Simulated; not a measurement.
Reactions of `CCCC(C)=O`.

Program: an electronic-structure code. Geometries: PBE0-D4/def2-TZVP. ΔE: electronic, gas phase. CCSD(T)/CBS adds triple-zeta CCSD(T) − MP2 to the extrapolated MP2 energy (def2 sets, frozen cores). This one scheme is used for every species, atoms too. Open shells (•) are unrestricted, without spin–orbit coupling. Spin–orbit coupling would lower the free atoms: a little for C, O. Elements past krypton have def2 core potentials. For Sn outer-core shells are correlated without core-valence functions, so the limit isn't a true one: a few kJ/mol of doubt a bond, and 10 to 20 or more in all where bonds break to atoms. One conformer a species, not always the lowest. Close contacts that the SMILES don't draw, and that count in the energies: Sn···O 2.65 Å in `CC(=O)[O][SnH3]`.

```csv
reaction,CCSD(T)/CBS(def2) (kcal/mol)
`CCCC(C)=O` → `CC(C)=C(C)O`,?
`CCCC(C)=O` → 5 C• + 10 H• + O•,?
`CCCC(C)=O` + `COC(=O)O` → `CCCOC(=O)OC` + `CC=O`,14.1
`CCCC(C)=O` → `CCC(C)=O` + `[CH2]` (triplet),103.2
`CCCC(C)=O` + H–F → `CCF` + `CC(C)=O`,9.6
`CCCC(C)=O` + `[OH][SnH3]` → `CC(=O)[O][SnH3]` + `CCC`,-18.4
```

Question: Fill in the missing values. (Estimate.)

Answer: Computed: `CCCC(C)=O` → `CC(C)=C(C)O`: +9.3 kcal/mol; `CCCC(C)=O` → 5 C• + 10 H• + O•: +1565.8 kcal/mol.

Largest T1 diagnostic: 0.016, for `CC(=O)[O][SnH3]`.

Wall times of runs on species here: PBE0-D4/def2-TZVP vibrational analysis (11 runs), 1.2 s to 2.9 min each. They ran on 2 to 4 threads of various AMD EPYC, Arm Neoverse and Intel Xeon processors (where recorded), plus one NVIDIA H100 GPU for one of the runs. Some shared hosts and GPUs; development build.
